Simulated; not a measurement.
Q: Species: Db XI. Configuration: [Hg] 5f10 6p5 (not the ground configuration). Method: scalar-relativistic Kohn-Sham, PBEsol, spin-polarised, spherical densities, finite nucleus; open shells are filled with parallel spins first (spin-orbit coupling, left out, can overturn this in heavy ions); Fermi nuclear charge, rms radius 5.96 fm (estimated from 0.836 A^(1/3) + 0.57 fm); computed with a radial shooting solver on a logarithmic mesh with Libxc functionals. Some entries of the table are withheld. Estimate them.

| orbital | occ. | eigenvalue (hartree) | r(max) (bohr) | <r> (bohr) |
|---|---|---|---|---|
| 1s up | 1 | -5944.255 | 0.006216 | 0.01106 |
| 1s down | 1 | -5944.252 | 0.006216 | 0.01106 |
| 2s up | 1 | -1178.312 | 0.03881 | 0.04636 |
| 2s down | 1 | -1178.309 | 0.03881 | 0.04636 |
| 2p up | 3 | -925.1131 | 0.03477 | 0.04521 |
| 2p down | 3 | -925.1088 | 0.03477 | 0.04521 |
| 3s up | 1 | -314.4737 | 0.1112 | 0.1203 |
| 3s down | 1 | -314.4392 | 0.1112 | 0.1203 |
| 3p up | 3 | -246.1734 | 0.1176 | 0.1279 |
| 3p down | 3 | -246.1360 | 0.1176 | 0.1279 |
| 3d up | 5 | -198.7673 | 0.09690 | 0.1173 |
| 3d down | 5 | -198.7366 | 0.09689 | 0.1173 |
| 4s up | 1 | -90.83932 | 0.2463 | 0.2572 |
| 4s down | 1 | -90.81467 | 0.2463 | 0.2572 |
| 4p up | 3 | -68.65245 | 0.2703 | 0.2835 |
| 4p down | 3 | -68.63062 | 0.2703 | 0.2835 |
| 4d up | 5 | -50.58826 | 0.2727 | 0.2926 |
| 4d down | 5 | -50.56379 | 0.2727 | 0.2926 |
| 4f up | 7 | -32.93635 | 0.2313 | 0.2803 |
| 4f down | 7 | -32.90114 | 0.2314 | 0.2802 |
| 5s up | 1 | -26.56623 | 0.4957 | 0.5141 |
| 5s down | 1 | -26.46860 | 0.4953 | 0.5135 |
| 5p up | 3 | -19.28703 | 0.5592 | 0.5858 |
| 5p down | 3 | -19.16996 | 0.5587 | 0.5851 |
| 5d up | 5 | -12.86352 | 0.6174 | 0.6636 |
| 5d down | 5 | -12.73545 | 0.6167 | 0.6630 |
| 6s up | 1 | (1) | 0.9894 | 1.039 |
| 6s down | 1 | (2) | 0.9902 | 1.042 |
| 5f up | 7 | (3) | 0.7010 | 0.8088 |
| 5f down | 3 | (4) | 0.7000 | 0.8099 |
| 6p up | 3 | -6.66132 | 1.161 | 1.225 |
| 6p down | 2 | -6.55939 | 1.165 | 1.232 |

A: 
(1) 6s up eigenvalue (hartree): -8.75625
(2) 6s down eigenvalue (hartree): -8.63509
(3) 5f up eigenvalue (hartree): -6.85093
(4) 5f down eigenvalue (hartree): -6.71891

The run behind this took 0.34 s of wall time on one thread (processor not recorded).
